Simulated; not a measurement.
`FB(Cl)[O][InH2]` + CH₃OH → `COB(F)Cl` + `[OH][InH2]` at 600 K and 1 bar (ligand exchange at a B–O bond).

Computed with an electronic-structure code on PBE0-D4/def2-TZVP structures; ΔE is electronic, products minus reactants. CCSD(T)/CBS is the MP2 limit (def2-TZVPP, def2-QZVPP) plus CCSD(T) − MP2 in def2-TZVPP, frozen cores. This one scheme is used for every species. def2 core potentials past Kr. For In outer-core shells are correlated without core-valence functions, which leaves a few kJ/mol of doubt a bond. One conformer a species, not always the lowest.

```tsv
species	CCSD(T)/CBS energy (Eh)	H − E (kJ/mol)	S (J/(mol·K))
`FB(Cl)[O][InH2]`	-850.71381	120.5	467.1
CH₃OH	-115.61712	163.6	277.3
`COB(F)Cl`	-699.54205	183.1	405.6
`[OH][InH2]`	-266.78179	100.4	326.1
```

H − E and S are ideal-gas, rigid-rotor, harmonic terms from PBE0-D4/def2-TZVP, for one conformer and one mirror image of each species. 1 Eh = 2625.50 kJ/mol, R = 8.31446 J/(mol·K).

Q: By hand: ΔE, ΔH, ΔS and ΔG.

A: ΔE = (-699.54205) + (-266.78179) − (-850.71381) − (-115.61712) = 0.00709 Eh = 18.6 kJ/mol. Δ(H − E) = 183.1 + 100.4 − 120.5 − 163.6 = -0.6, so ΔH = 18.0 kJ/mol. ΔS = 405.6 + 326.1 − 467.1 − 277.3 = -12.7 J/(mol·K). ΔG = 18.0 − 600 × (-12.7)/1000 = 25.6 kJ/mol.

Q: By hand: the equilibrium constant, and the temperature at which ΔG would vanish if ΔH and ΔS stayed fixed.

A: log₁₀ K = −ΔG/(RT ln 10) = -2.2. ΔH and −TΔS have one sign here, so there is no such temperature.

TΔS isn't small against ΔH here. A doubt of 5 kJ/mol in ΔE shifts log₁₀ K by 0.4 here. Other conformers and mirror images would add mixing entropy, several J/(mol·K) or more a flexible species. Modes under 60 cm⁻¹, often nearly free rotors, make the harmonic entropy too high. These are equilibria of isolated gas molecules and say nothing of rates. Largest T1 diagnostic: 0.017 (customary marks: 0.02 for closed shells, 0.045 for open ones).

ΔS is within the doubt of such terms, so its sign, and with it that verdict, could turn.

Wall times of runs on species here (5 to 8 atoms): PBE0-D4/def2-TZVPP single point (4 runs), 0.96 to 2.6 s each; PBE0-D4/def2-TZVP relaxation (4 runs), 6 to 29 s each; CCSD(T)/def2-TZVPP single point (4 runs), 6.5 to 82 s each; PBE0-D4/def2-TZVP vibrational analysis (4 runs), 24 s to 1.9 min each. They ran on 2 to 4 threads of AMD EPYC 7R13 or Intel Xeon 6975P-C (where recorded). Some hosts were shared, so the times are rough. The program was a development build.
